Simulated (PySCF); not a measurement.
Input of a response calculation (the driver script's job line, then coordinates in Å):

```
{"job": {"kind": "uv", "xc": "B3LYP", "basis": "def2-SVPD", "nstates": 8, "ntriplets": 3}, "charge": 0, "multiplicity": 1}
N      4.207835    -0.927654    -0.039020
C      3.312227    -0.285914    -0.343505
C      2.163609     0.503465    -0.717568
C      0.901453    -0.268806    -0.444202
C      0.016722     0.064844     0.481969
C     -1.247528    -0.666966     0.745234
Si    -2.759054     0.338023     0.143118
H      2.245731     0.738984    -1.784005
H      2.179761     1.435253    -0.145479
H      0.758356    -1.154852    -1.048398
H      0.175678     0.951074     1.084834
H     -1.346881    -0.844303     1.817308
H     -1.227978    -1.638740     0.250745
H     -3.971705    -0.421762     0.443663
H     -2.632834     0.561579    -1.297051
H     -2.782991     1.624720     0.840946
```

Its output, with some lines taken out ([cut]):

```
coarse grid: 13696 points
cycle   1  E = -539.7559795792  dE =  6.233e-01  |g| = 5.199e-01  |ddm| = 6.197e+00
cycle   2  E = -539.5817881605  dE =  1.742e-01  |g| = 1.021e+00  |ddm| = 2.183e+00
cycle   3  E = -539.8180542160  dE = -2.363e-01  |g| = 1.933e-01  |ddm| = 1.400e+00
cycle   4  E = -539.8267040124  dE = -8.650e-03  |g| = 4.601e-02  |ddm| = 2.937e-01
cycle   5  E = -539.8272375091  dE = -5.335e-04  |g| = 1.067e-02  |ddm| = 8.885e-02
cycle   6  E = -539.8272678446  dE = -3.034e-05  |g| = 2.248e-03  |ddm| = 2.552e-02
cycle   7  E = -539.8272688951  dE = -1.051e-06  |g| = 1.046e-03  |ddm| = 5.211e-03
final grid: 127312 points
cycle   8  E = -539.9118232896  dE = -3.622e-05  |g| = 5.274e-03  |ddm| = 1.306e-01
cycle   9  E = -539.9118166154  dE =  6.674e-06  |g| = 7.267e-03  |ddm| = 2.030e-02
cycle  10  E = -539.9118305739  dE = -1.396e-05  |g| = 1.431e-03  |ddm| = 1.144e-02
cycle  11  E = -539.9118310413  dE = -4.674e-07  |g| = 3.112e-04  |ddm| = 1.952e-03
cycle  12  E = -539.9118310544  dE = -1.303e-08  |g| = 1.899e-04  |ddm| = 5.931e-04
cycle  13  E = -539.9118310625  dE = -8.157e-09  |g| = 5.258e-05  |ddm| = 2.863e-04
cycle  14  E = -539.9118310633  dE = -7.287e-10  |g| = 7.948e-06  |ddm| = 1.022e-04
converged SCF energy = -539.9118310633

[cut]

Singlet excitations
state   eV       nm        f      main configurations
[cut]
  2   6.4853    191.2   0.18735   H->L+1 0.66, H->L 0.29
  3   6.9303    178.9   0.04781   H->L+2 0.92
[cut]
  5   7.1535    173.3   0.04267   H->L+3 0.79, H->L+4 0.14
  6   7.2779    170.4   0.00419   H->L+5 0.92
[cut]
  8   7.4429    166.6   0.00616   H->L+6 0.46, H-1->L 0.32, H-2->L 0.13

Triplet excitations (Tamm-Dancoff, eV): 4.3026 6.2656 6.4573
```

Level of theory: TDDFT B3LYP/def2-SVPD, vertical, gas phase, core orbitals frozen in the response in PySCF. The structure is a single GFN2-xTB conformer in the gas phase; no vibrational or solvent corrections.

Problem. Restore the lines that were cut, in order.

Solution. 
```
Static polarisability (au): isotropic 93.796, principal 74.797 78.695 127.896
  1   6.3302    195.9   0.25567   H->L 0.59, H->L+1 0.33
  4   7.0102    176.9   0.04064   H->L+4 0.77, H->L+3 0.15
  7   7.4097    167.3   0.00189   H->L+6 0.48, H-1->L 0.37
```

Problem. Give the energy of state 5 in hartree, cm⁻¹ and kJ/mol.

Solution. 0.26289 hartree, 57697 cm⁻¹, 690.2 kJ/mol.

Problem. What transition dipole goes with state 1?

Solution. |μ|² = 3f / (2ΔE) = 3 × 0.2557 / (2 × 0.2326) = 1.649 au, so |μ| = 3.26 D.

Problem. What is the polarisability anisotropy, √(½[(α1 − α2)² + (α2 − α3)² + (α3 − α1)²])?

Solution. 51.26 au.

Problem. Which species is it?

Solution. `N#CC/C=C/C[SiH3]` (C5H9NSi), point group C1.

The SCF starts on a coarse grid; the energy jumps when the final grid takes over, and dE counts afresh there. H and L stand for HOMO and LUMO.

Hardware: an AMD EPYC 9B45 with one thread, shared host with 96 logical CPUs at a one-minute load of 18. Cost: 19 s, 0.86 GiB resident at most.

Conformer computed: `[N:1]#[C:2][CH2:3]/[CH:4]=[CH:5]/[CH2:6][SiH3:7]`: C2–C3–C4–C5 113°, C4–C5–C6–Si7 -108°.
